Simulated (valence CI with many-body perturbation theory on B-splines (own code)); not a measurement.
Which ion has this spectrum?

A relativistic CI+MBPT calculation for an atom or ion with 15 electrons gives these levels (Ry):

| J | Parity | E | g |
| --- | --- | --- | --- |
| 3/2 | odd | 0.00 | 1.31 |
| 3/2 | even | 27.03 | 0.77 |
| 5/2 | even | 59.82 | 1.17 |
| 3/2 | odd | 159.09 | 1.44 |
| 5/2 | odd | 160.25 | 1.17 |
| 1/2 | odd | 162.14 | 0.62 |
| 5/2 | even | 182.53 | 1.41 |
| 3/2 | even | 184.73 | 1.07 |
| 5/2 | even | 185.54 | 0.96 |
| 1/2 | even | 185.68 | 0.99 |
| 1/2 | even | 186.29 | 1.13 |
| 3/2 | even | 186.44 | 0.95 |
| 7/2 | even | 186.79 | 0.98 |
| 5/2 | even | 190.85 | 1.12 |

The energies are calculated, and their last digits are not significant.

Q: Which is it?
A. Sg91+
B. Mt94+
C. Rf89+
D. Bh92+

A: A. Sg91+, ground level (3s^2 3p1/2^2 3p3/2) J=3/2.

Time and hardware: the run behind this took 2.5 min on one thread of Arm Neoverse V2. The host was shared with other jobs.
